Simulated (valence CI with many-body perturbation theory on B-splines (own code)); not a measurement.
**E1 transitions of Bk⁶⁵⁺**

Calculated by configuration interaction combined with many-body perturbation theory (CI+MBPT): four valence electrons over a frozen Dirac-Fock core [Ar] 3d10, a basis of 11 s, 11 p, 9 d, 7 f, 5 g, 2 h, 1 i functions for each j, with the one-electron correlation potential Σ1, the two-electron term Σ2, the three-electron term Σ3, Breit, model QED; selected CI, second order for the rest (own B-spline code, finite nucleus).

The last digits are not significant, and no measured levels were compared; by estimate large intervals hold to a few tenths of a per cent, small ones and those within an open d or f shell to about a per cent.

Lines 101 to 150 of 249 in falling wavelength, among levels below 1377.8 eV, chosen from the strongest by gf and those to the six lowest levels. Wavelengths and rates use the calculated energies. Electric multipoles are in the length gauge, E1 and E2 with the static RPA response of the core. Weak lines are less certain than strong ones. Lines between different terms over intervals too small for the method are left out, as are lines whose strength nearly cancels. The highest levels of a list are the least certain.

Levels are named by their leading jj configuration (3d3/2^4 stands for four electrons in 3d with j = 3/2), which in mixed levels can hold well under half, so a name can repeat and another be missing. Letters in brackets count levels of one name in rising energy.

```
λ vac (nm)                           Upper                       Lower   A (s⁻¹)  S (a.u.) with core polarisation  S without
     3.706          (4s^2 4p1/2 4d5/2) J=2      (4s^2 4p1/2 4p3/2) J=1  1.03e+12                         1.30e-01   1.35e-01
     3.701  (4s 4p1/2 4p3/2 4d5/2) J=2 [c]  (4s 4p1/2 4p3/2^2) J=1 [a]  6.44e+11                         8.06e-02   8.41e-02
     3.699  (4s 4p1/2 4p3/2 4d5/2) J=3 [d]  (4s 4p1/2 4p3/2^2) J=2 [b]  1.57e+12                         2.74e-01   2.86e-01
     3.695  (4s 4p1/2 4p3/2 4d5/2) J=2 [d]  (4s 4p1/2 4p3/2^2) J=1 [b]  1.27e+12                         1.57e-01   1.64e-01
     3.688  (4s 4p1/2 4p3/2 4d5/2) J=1 [b]      (4s 4p1/2 4p3/2^2) J=0  6.44e+11                         4.78e-02   4.99e-02
     3.677  (4s 4p1/2 4p3/2 4d5/2) J=3 [a]  (4s 4p1/2 4p3/2^2) J=2 [a]  1.04e+12                         1.79e-01   1.86e-01
     3.669  (4s 4p1/2 4p3/2 4d5/2) J=2 [d]  (4s 4p1/2 4p3/2^2) J=2 [b]  2.24e+11                         2.73e-02   2.86e-02
     3.653  (4s 4p1/2 4p3/2 4d5/2) J=2 [d]  (4s 4p1/2 4p3/2^2) J=1 [a]  4.73e+11                         5.69e-02   5.94e-02
     3.618  (4s 4p1/2 4p3/2 4d5/2) J=4 [c]      (4s 4p1/2 4p3/2^2) J=3  9.92e+11                         2.09e-01   2.18e-01
     3.616          (4s^2 4p3/2 4d5/2) J=3          (4s^2 4p3/2^2) J=2  2.08e+12                         3.40e-01   3.55e-01
     3.609  (4s 4p1/2 4p3/2 4d5/2) J=3 [b]  (4s 4p1/2 4p3/2^2) J=2 [a]  4.21e+11                         6.83e-02   7.13e-02
     3.601          (4s 4p1/2^2 4d5/2) J=2      (4s 4p1/2^2 4p3/2) J=2  1.43e+11                         1.64e-02   1.72e-02
     3.596  (4s 4p1/2 4p3/2 4d5/2) J=1 [a]  (4s 4p1/2 4p3/2^2) J=2 [a]  1.48e+11                         1.02e-02   1.06e-02
     3.580          (4s 4p1/2^2 4f5/2) J=2      (4s 4p1/2^2 4d3/2) J=2  1.16e+11                         1.32e-02   1.37e-02
     3.563          (4s^2 4p3/2 4d5/2) J=1          (4s^2 4p3/2^2) J=2  1.58e+11                         1.06e-02   1.10e-02
     3.560          (4s 4p1/2^2 4f5/2) J=3      (4s 4p1/2^2 4d3/2) J=2  7.09e+11                         1.11e-01   1.15e-01
     3.531          (4s^2 4p1/2 4f5/2) J=3      (4s^2 4p1/2 4d3/2) J=2  7.31e+11                         1.11e-01   1.16e-01
     3.519          (4s 4p1/2^2 4f5/2) J=2      (4s 4p1/2^2 4d3/2) J=1  7.94e+11                         8.54e-02   8.90e-02
     3.504  (4s 4p1/2 4p3/2 4d5/2) J=3 [c]  (4s 4p1/2 4p3/2^2) J=2 [a]  4.84e+11                         7.20e-02   7.51e-02
     3.475  (4s 4p1/2 4p3/2 4d5/2) J=3 [d]      (4s 4p1/2 4p3/2^2) J=3  1.17e+11                         1.70e-02   1.78e-02
     3.439          (4s^2 4p1/2 4f5/2) J=2      (4s^2 4p1/2 4d3/2) J=2  1.12e+11                         1.13e-02   1.18e-02
     3.240          (4s^2 4p1/2 4f7/2) J=3      (4s^2 4p1/2 4d3/2) J=2  4.21e+06                         4.95e-07   5.15e-07
     2.998          (4s^2 4p1/2 4f5/2) J=2      (4s 4p1/2^2 4p3/2) J=1  7.89e+10                         5.25e-03   5.48e-03
     2.917          (4s^2 4p1/2 4f5/2) J=3      (4s 4p1/2^2 4p3/2) J=2  4.08e+08                         3.50e-05   3.66e-05
     2.854          (4s^2 4p1/2 4f5/2) J=2      (4s 4p1/2^2 4p3/2) J=2  3.92e+08                         2.25e-05   2.35e-05
     2.715          (4s^2 4p1/2 4f7/2) J=3      (4s 4p1/2^2 4p3/2) J=2  8.45e+08                         5.85e-05   6.13e-05
     2.357           (4p1/2^2 4p3/2^2) J=2      (4s^2 4p1/2 4d3/2) J=2  1.06e+06                         3.44e-08   3.81e-08
     2.214      (4s 4p1/2 4p3/2^2) J=2 [a]      (4s^2 4p1/2 4p3/2) J=2  2.66e+10                         7.13e-04   7.48e-04
     2.211  (4s 4p1/2 4p3/2 4d5/2) J=2 [a]      (4s^2 4p1/2 4d5/2) J=2  8.53e+11                         2.27e-02   2.38e-02
     2.207  (4s 4p1/2 4p3/2 4d3/2) J=1 [a]      (4s^2 4p1/2 4d3/2) J=2  5.68e+10                         9.04e-04   9.48e-04
     2.204  (4s 4p1/2 4p3/2 4d3/2) J=2 [a]      (4s^2 4p1/2 4d3/2) J=2  2.04e+11                         5.40e-03   5.65e-03
     2.190      (4s 4p1/2 4p3/2^2) J=2 [a]      (4s^2 4p1/2 4p3/2) J=1  1.57e+12                         4.08e-02   4.27e-02
     2.188  (4s 4p1/2 4p3/2 4d3/2) J=3 [a]      (4s^2 4p1/2 4d3/2) J=2  1.01e+11                         3.65e-03   3.82e-03
     2.186  (4s 4p1/2 4p3/2 4d5/2) J=3 [a]      (4s^2 4p1/2 4d5/2) J=3  1.46e+11                         5.27e-03   5.52e-03
     2.162  (4s 4p1/2 4p3/2 4d5/2) J=3 [b]      (4s^2 4p1/2 4d5/2) J=3  9.32e+11                         3.25e-02   3.41e-02
     2.161          (4s 4p1/2 4p3/2^2) J=3      (4s^2 4p1/2 4p3/2) J=2  1.29e+12                         4.49e-02   4.70e-02
     2.148  (4s 4p1/2 4p3/2 4d5/2) J=4 [b]      (4s^2 4p1/2 4d5/2) J=3  7.61e+11                         3.35e-02   3.51e-02
     2.145  (4s 4p1/2 4p3/2 4d5/2) J=2 [b]      (4s^2 4p1/2 4d5/2) J=3  9.03e+11                         2.20e-02   2.31e-02
     2.141           (4p1/2^2 4p3/2^2) J=2      (4s 4p1/2^2 4p3/2) J=1  2.99e+12                         7.24e-02   7.58e-02
     2.124  (4s 4p1/2 4p3/2 4d5/2) J=3 [c]      (4s^2 4p1/2 4d5/2) J=3  1.71e+11                         5.67e-03   5.95e-03
     2.118  (4s 4p1/2 4p3/2 4d5/2) J=3 [c]      (4s^2 4p1/2 4d5/2) J=2  5.69e+12                         1.87e-01   1.96e-01
     2.114  (4s 4p1/2 4p3/2 4d5/2) J=4 [c]      (4s^2 4p1/2 4d5/2) J=3  3.39e+12                         1.42e-01   1.49e-01
     2.109          (4s 4p1/2 4p3/2^2) J=0      (4s^2 4p1/2 4p3/2) J=1  2.85e+12                         1.32e-02   1.38e-02
     2.105  (4s 4p1/2 4p3/2 4d3/2) J=1 [d]      (4s^2 4p1/2 4d3/2) J=1  3.47e+12                         4.79e-02   5.01e-02
     2.103  (4s 4p1/2 4p3/2 4d5/2) J=1 [b]      (4s^2 4p1/2 4d5/2) J=2  2.01e+12                         2.77e-02   2.90e-02
     2.102  (4s 4p1/2 4p3/2 4d3/2) J=2 [b]      (4s^2 4p1/2 4d3/2) J=2  3.67e+12                         8.42e-02   8.82e-02
     2.097           (4p1/2^2 4p3/2^2) J=0      (4s 4p1/2^2 4p3/2) J=1  5.27e+12                         2.40e-02   2.51e-02
     2.093  (4s 4p1/2 4p3/2 4d3/2) J=2 [d]      (4s^2 4p1/2 4d3/2) J=1  6.98e+12                         1.58e-01   1.65e-01
     2.089  (4s 4p1/2 4p3/2 4d3/2) J=0 [b]      (4s^2 4p1/2 4d3/2) J=1  4.67e+12                         2.10e-02   2.20e-02
     2.088      (4s 4p1/2 4p3/2^2) J=1 [a]      (4s^2 4p1/2 4p3/2) J=2  2.61e+11                         3.52e-03   3.69e-03
```

Time and hardware: the run behind this needed 2.9 min on one thread of Arm Neoverse V2. The host was shared with other jobs.
